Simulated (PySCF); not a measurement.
**Predicted spectroscopic data**

PySCF 2.14.0 with density-fitted response routines calculation with geometry from GFN2-xTB and shieldings: GIAO PBE0/pcSseg-1; equivalent nuclei averaged, non-relativistic Hamiltonian, single conformer, gas phase.

Chemical shifts δ = σref − σ; 1H (σ = 31.72 ppm), 13C (σ = 186.93 ppm) against TMS, all at this level. Splittings of carbon signals by F and P are missing where no couplings were computed. Where no couplings were computed, multiplicities follow the n + 1 count of equivalent neighbours, and m marks all less simple cases (inequivalent or close neighbours, rings, F or P nearby). Shifts are as computed. Against solution values, carbons near 30 ppm lie about +3 ppm off and those near 130 ppm about +5 ppm (rms about the fit 2.1 ppm; single classes can miss by 10 ppm). Of 1328 compounds with measured shifts, 309 miss one by over three times the rms of a fit or turn the order of signals round; such compounds aren't used in these exercises. Signals without a measured value on file couldn't be tested in this way; 1H shifts scatter by 0.2 ppm about their fit, and single ones miss by 0.5 ppm. OH and NH positions are gas-phase values without hydrogen bonding to other molecules.

Compound 1 (CH₉N₂PSi). 1H NMR (600 MHz, computed): δ 0.92 (m, 2H), 0.45 (br s, 4H), 0.12 (m, 3H). 13C{1H} NMR (computed): δ 5.2 (CH3). Structure: SMILES C[Si](N)(N)P.

Compound 2 (C₇H₉N). 1H NMR (600 MHz, computed): δ 2.60 (m, 1H), 2.57 (m, 1H), 2.47 (m, 1H), 2.08 (m, 1H), 1.95 (m, 1H), 1.78 (m, 1H), 1.78 (m, 1H), 1.44 (m, 1H), 0.83 (m, 1H). 13C{1H} NMR (computed): δ 128.3, 46.0, 40.5, 40.5, 38.6, 37.8, 28.1. Structure: SMILES N#C[C@@H]1C[C@H]2C[C@@H]1C2.

Compound 3 (C₂H₁₀O₃Si₂). 1H NMR (600 MHz, computed): δ 5.36 (s, 2H), 4.93 (s, 2H), 4.89 (s, 3H), 3.86 (s, 3H). 13C{1H} NMR (computed): δ 84.2, 50.4. Structure: `InChI=1S/C2H10O3Si2/c1-3-7-5-2-4-6/h2,7H2,1,6H3`.

Cost: 3 timed runs behind this (PBE0/pcSseg-1 NMR shielding; inputs of 14 to 17 atoms) took 13 to 63 s of wall time each, on one thread of various AMD EPYC and Intel Xeon processors. The hosts were shared with other jobs.
